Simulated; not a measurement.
Reaction (substitution at a C–Ge bond): `[CH3][GeH]1[O][SiH2]1` + `C[NH][Hf]([Cl])([O]C)[N](C)C` → `C[O][Hf]([Cl])([N](C)C)[N](C)C` + `[O]1[SiH2][GeH2]1`

Calculated with an electronic-structure code (gas phase, PBE0-D4/def2-TZVP geometries, no zero-point term in ΔE). CBS: MP2 limit from def2 TZ/QZ plus the TZ coupled-cluster correction, frozen cores. Functionals use def2-TZVPP. Elements past krypton have def2 core potentials. For Ge, Hf outer-core shells are correlated without core-valence functions, which leaves a few kJ/mol of doubt a bond. Scalar relativity is left out up to krypton. Each species was taken in one conformer, which may not be the lowest.

`[CH3][GeH]1[O][SiH2]1`:

Z-matrix (Å, degrees):
```
C
Ge 1 1.944
H 1 1.089 2 110.1
H 1 1.091 2 110.2 3 -120.5
H 1 1.092 2 109.1 3 120.0
O 2 1.893 1 108.9 3 -57.6
Si 2 2.258 1 124.9 3 -8.7
H 2 1.541 1 112.0 3 -177.0
H 7 1.486 2 122.8 1 19.0
H 7 1.485 2 123.6 1 175.5
```

`C[NH][Hf]([Cl])([O]C)[N](C)C`:

Z-matrix (Å, degrees):
```
Hf
N 1 2.018
O 1 1.915 2 108.7
C 1 3.165 2 19.8 3 1.3
N 1 2.031 2 105.6 3 119.4
Cl 1 2.397 2 111.5 3 -123.2
C 1 3.096 2 128.2 3 118.6
C 1 2.937 2 26.5 3 -175.8
C 3 1.389 1 165.5 2 141.6
H 4 1.099 1 122.0 2 -76.0
H 4 1.092 1 82.2 2 177.8
H 4 1.100 1 124.0 2 71.5
H 5 1.011 1 123.6 2 -0.1
H 7 1.097 1 124.8 2 79.0
H 7 1.097 1 123.7 2 -77.4
H 7 1.096 1 77.7 2 -179.5
H 8 1.098 1 72.5 2 -178.8
H 8 1.099 1 125.9 2 -80.0
H 8 1.099 1 124.3 2 82.4
H 9 1.095 3 110.3 1 -147.9
H 9 1.096 3 111.1 1 -27.9
H 9 1.095 3 110.6 1 92.5
```

`C[O][Hf]([Cl])([N](C)C)[N](C)C`:

Cartesian coordinates in Å:
```
C 0.194 -1.301 3.221
O -0.193 -1.124 1.899
Hf -0.787 -0.384 0.233
Cl -3.156 -0.620 -0.059
N -0.343 1.594 0.130
C -0.929 2.419 1.161
C 0.475 2.346 -0.783
N 0.226 -1.279 -1.268
C 1.269 -2.270 -1.263
C -0.195 -0.904 -2.599
H 0.584 -0.369 3.647
H 0.978 -2.062 3.289
H -0.655 -1.631 3.830
H -1.548 1.822 1.844
H -0.164 2.921 1.771
H -1.585 3.194 0.740
H 0.907 1.691 -1.543
H 1.306 2.848 -0.265
H -0.104 3.127 -1.298
H 0.954 -3.193 -1.770
H 2.172 -1.908 -1.775
H 1.547 -2.529 -0.239
H -1.004 -0.162 -2.564
H 0.628 -0.459 -3.177
H -0.577 -1.765 -3.164
```

`[O]1[SiH2][GeH2]1`:

```xyz
7

O     0.524    0.440    1.000
Si    0.695    0.623   -0.631
Ge   -0.818   -0.726    0.358
H     0.336    1.945   -1.203
H     1.947    0.111   -1.241
H    -0.504   -2.150    0.839
H    -2.179   -0.243    0.879
```

Problem. Is it downhill or uphill in electronic energy at CCSD(T)/CBS, and by how much? (An estimate is asked.)

Solution. The calculation gave: Uphill: ΔE = +61.8 kJ/mol.

Problem. What do these levels give: PBE-D4, revPBE-D4, PBE0-D4, r2SCANh-D4, PBE, SCS-MP2/def2-QZVPP? (An estimate is asked.)

Solution. The program gave: PBE-D4 57.0, revPBE-D4 54.3, PBE0-D4 58.7, r2SCANh-D4 60.0, PBE 61.2, SCS-MP2/def2-QZVPP 61.0 kJ/mol.

Largest T1 diagnostic among the species: 0.014.

The D4 term adds −6.1 kJ/mol with B3LYP and −3.7 kJ/mol with PBE0; it sums over pairs of atoms, weighted by their polarisabilities, and B3LYP, whose exchange is more repulsive, gets the larger term. At CCSD(T), def2-SVP lies −23.1 kJ/mol from the extrapolated value and def2-TZVPP −4.2 kJ/mol.

B3LYP here is the variant with VWN-RPA as its local correlation; programs differ in this.

Wall-clock times of runs on species here (7 to 25 atoms): revPBE-D4/def2-TZVPP single point (4 runs), 1.8 to 21 s each on 2 to 4 threads, plus one NVIDIA H100 GPU for 2 of the runs; CCSD(T)/def2-SVP single point (4 runs), 2.6 to 22 s each on 2 to 4 threads, plus one NVIDIA H100 GPU for 2 of the runs; PBE0-D4/def2-TZVPP single point (4 runs), 2.3 to 18 s each on 2 to 4 threads, plus one NVIDIA H100 GPU for 2 of the runs; MP2/def2-QZVPP single point (4 runs), 15 to 23 s each on 2 to 4 threads, plus one NVIDIA H100 GPU for 2 of the runs; CCSD(T)/def2-TZVPP single point (4 runs), 46 s to 3.8 min each on 2 to 4 threads, plus one NVIDIA H100 GPU for 2 of the runs; PBE0-D4/def2-TZVP vibrational analysis (2 runs), 70 to 94 s each on 2 to 4 threads. They ran on Arm Neoverse V2 or virtual AMD Turin (where recorded). Some hosts and some GPUs were shared, and the program was a development build.
